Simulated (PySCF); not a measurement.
Compound: H₂Te₃.
Geometry (PBE0-D3(BJ)/def2-SVP, Å), atoms numbered from 1 in this order:
```
atom  x, y, z in Å
Te1    0.0155   -0.6988    2.0486
Te2   -0.2148    1.3198    0.2375
Te3    0.1080    0.1063   -2.1769
H4     1.6728   -0.5684    2.1990
H5    -1.5066   -0.2694   -2.3703
```

The closed-shell ground state was solved at several levels (PySCF, density fitting, gas phase). Atoms past krypton carry effective core potentials; spin–orbit coupling is left out.

```json
{"level": "B3LYP/pcSseg-1 (def2-TZVP on Te)", "basis functions": "160", "total energy (Eh)": "-805.5914", "HOMO (eV)": "-6.25", "LUMO (eV)": "-2.59", "gap (eV)": "3.66", "dipole (D)": "0.25"}
{"level": "PBE0/pcSseg-1 (def2-TZVP on Te)", "basis functions": "160", "total energy (Eh)": "-805.3551", "HOMO (eV)": "-6.48", "LUMO (eV)": "-2.40", "gap (eV)": "4.08", "dipole (D)": "0.29"}
```

(1) Estimate the row for wB97X-D/def2-SVPD, a basis of 121 functions; the other rows only guide the guess.

(2) Over all these levels, which gives the widest orbital gap and which the narrowest?

(3) How far do the dipole and the HOMO energy spread over the levels?

## Answers

(1) Total energy -805.5120 Eh, HOMO -8.15 eV, LUMO -0.94 eV, gap 7.21 eV, dipole 0.30 D.

(2) wB97X-D/def2-SVPD (range-separated hybrid) has the widest, 7.21 eV, and B3LYP/pcSseg-1 (def2-TZVP on Te) (global hybrid, 20 % exact exchange) the narrowest, 3.66 eV. Functional and basis both differ between the two, so the spread mixes both effects.

(3) The dipole runs from 0.25 to 0.30 D (mean 0.28 D) and the HOMO from -8.15 to -6.25 eV.

One conformer stands for the species.

The pairwise dispersion term of wB97X-D wasn't added to the energies; at a given geometry it leaves orbitals and properties as they are.

Wall-clock times with 5 atoms in the input: B3LYP/pcSseg-1 Te:def2-TZVP NMR shielding, 37 s; PBE0/pcSseg-1 Te:def2-TZVP NMR shielding, 52 s; TDDFT wB97X-D/def2-SVPD, 3.2 min. They ran on one thread of AMD EPYC. The times give a sense of scale, and aren't a controlled comparison. The hosts were shared with other jobs.
